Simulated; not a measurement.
`B[C](=C)[AlH2]` + `O[SiH](F)CCl` → `O[Si](F)([AlH2])CCl` + `BC=C`  (formal exchange of groups at the Al–C bond)

Gas-phase electronic energies from the program, PBE0-D4/def2-TZVP geometries. CBS: MP2 limit from def2 TZ/QZ plus the TZ coupled-cluster correction, frozen cores. Functionals use def2-TZVPP. Each species was taken in one conformer, which may not be the lowest. Close contacts that the SMILES don't draw, and that count in the energies: Cl···Al 2.57 Å in `O[Si](F)([AlH2])CCl`.

CCSD(T)/CBS gives -2.9 kJ/mol.

Task: Another level gave -22.0 kJ/mol. Which?
A. LC-ωPBE/def2-TZVPP
B. PBE-D4/def2-TZVPP
C. SCS-MP2/def2-TZVPP
D. B2PLYP/def2-TZVPP

Result: B. PBE-D4 -22.0, SCS-MP2/def2-TZVPP 8.1, LC-ωPBE -9.3, B2PLYP 1.4 kJ/mol.

Largest T1 diagnostic among the species: 0.012.

From PBE to PBE0 (25 % exact exchange), in def2-TZVPP and without D4, ΔE moves by +6.1 kJ/mol. Leaving LDA and LC-ωPBE aside and taking each functional with its dispersion term where it has one, the values spread over 23.4 kJ/mol, from PBE-D4 to B2PLYP. LDA lies −4.7 kJ/mol from PBE without D4.

CCSD(T)/CBS has its own doubt, a few kJ/mol and more with outer-core shells, so smaller differences from it don't rank the levels.

Wall times of runs on species here (8 to 11 atoms): PBE-D4/def2-TZVPP single point (4 runs), 2 to 4.1 s each; PBE0-D4/def2-TZVP vibrational analysis (4 runs), 58 s to 4.8 min each. They ran on 2 to 4 threads of Arm Neoverse V1 (where recorded). Some hosts were shared with other jobs. The program was a development build.
